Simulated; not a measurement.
C10H22NiO4⁻, that is cis-Ni(mmp)2 with one electron more, relaxed as a doublet with UKS r2SCAN-D4/def2-SVP, starting from the r2SCAN-D4/def2-SVP geometry of the neutral singlet. Force threshold 0.03 eV/Å.

The highest occupied level of the relaxed charge -1 doublet lies above zero (up to 2.43 eV). It is a level of β spin, whose loss leaves a triplet; that state wasn't run at this geometry and level. The electron is either unbound and held by the finite basis, or the level is raised by self-interaction error. The relaxation made no stability test and no search for a lower SCF solution. No other spin state of charge -1 was run. The name describes the singlet; other states may take another shape.

Start:

```tsv
atom	x (Å)	y (Å)	z (Å)
Ni1	0.0497	0.1005	-0.0514
O2	1.5253	1.0706	0.3212
C3	1.7095	1.0402	1.7016
C4	0.5737	1.7702	2.4415
C5	3.0581	1.6871	2.0238
C6	1.7421	-0.4412	2.0996
O7	0.5789	-1.0352	1.4625
C8	0.7497	-2.4145	1.1574
H9	0.4923	2.7908	2.0390
H10	-0.3887	1.2636	2.2560
H11	0.7426	1.8216	3.5310
H12	3.0255	2.7429	1.7163
H13	3.8558	1.1930	1.4484
H14	3.2975	1.6385	3.0991
H15	1.6851	-0.6470	3.1846
H16	2.6460	-0.9101	1.6724
H17	-0.1623	-2.7556	0.6499
H18	0.9013	-2.9895	2.0871
H19	1.6149	-2.5597	0.4871
O20	-0.4289	1.1351	-1.4505
C21	-1.0379	0.3097	-2.3930
C22	-0.0425	-0.7034	-2.9872
C23	-1.6268	1.1895	-3.4976
C24	-2.1704	-0.4202	-1.6590
O25	-1.5651	-0.9469	-0.4473
C26	-2.4861	-1.0746	0.6298
H27	0.8206	-0.1522	-3.3890
H28	0.3330	-1.3761	-2.1975
H29	-0.4893	-1.3147	-3.7903
H30	-0.8055	1.7197	-4.0021
H31	-2.2949	1.9450	-3.0564
H32	-2.1822	0.6017	-4.2472
H33	-2.6333	-1.2610	-2.2082
H34	-2.9432	0.3128	-1.3676
H35	-1.9268	-1.4418	1.5004
H36	-3.2808	-1.7921	0.3623
H37	-2.9370	-0.0966	0.8732
```

```tsv
step	energy (eV)	largest force component (eV/Å)	SCF passes
1	-59930.9644	2.384	28
2	-59931.4380	1.384	30
3	-59931.7052	0.266	30
4	-59931.7464	0.213	30
5	-59931.7678	0.143	24
6	-59931.7861	0.074	30
7	-59931.7905	0.048	25
8	-59931.7923	0.027	29
```

Force components are those of the run's own axes.

End:

```xyz
37

Ni    0.2203    0.4430   -0.2268
O     1.6198    1.4616    0.6348
C     1.7672    1.1231    1.9417
C     0.5764    1.6253    2.7998
C     3.0839    1.6955    2.5059
C     1.8519   -0.4207    2.0515
O     0.6875   -0.9555    1.4241
C     0.8596   -2.2574    0.9263
H     0.5153    2.7212    2.6944
H    -0.3480    1.2017    2.3702
H     0.6463    1.3657    3.8757
H     3.0466    2.7946    2.4291
H     3.9255    1.3500    1.8818
H     3.2729    1.4176    3.5607
H     1.9148   -0.8104    3.0931
H     2.7487   -0.7459    1.4864
H    -0.0685   -2.5361    0.4063
H     1.0673   -2.9778    1.7489
H     1.6915   -2.2919    0.1949
O    -0.3401    1.1114   -1.9525
C    -1.1031    0.2118   -2.6254
C    -0.2611   -0.9919   -3.1240
C    -1.8013    0.8824   -3.8264
C    -2.2145   -0.3083   -1.6783
O    -1.5725   -0.8234   -0.5130
C    -2.3782   -0.7947    0.6370
H     0.5378   -0.6048   -3.7781
H     0.2260   -1.4471   -2.2441
H    -0.8421   -1.7602   -3.6735
H    -1.0260    1.2669   -4.5094
H    -2.3842    1.7482   -3.4690
H    -2.4674    0.2009   -4.3900
H    -2.8650   -1.1001   -2.1148
H    -2.8411    0.5605   -1.3917
H    -1.7625   -1.1439    1.4787
H    -3.2703   -1.4498    0.5190
H    -2.7132    0.2386    0.8567
```

By distances, no bond broke or formed. The bond that changes most is Ni1–O25, from 1.97 to 2.21 Å (atoms count from 1).

No frequencies were taken in this run, so the end may be a saddle point.

Run time 55 s (2 threads of AMD EPYC 7R13 on a shared host and a share (18 GiB) of an NVIDIA H100 80GB HBM3), peak host memory 1.1 GiB.
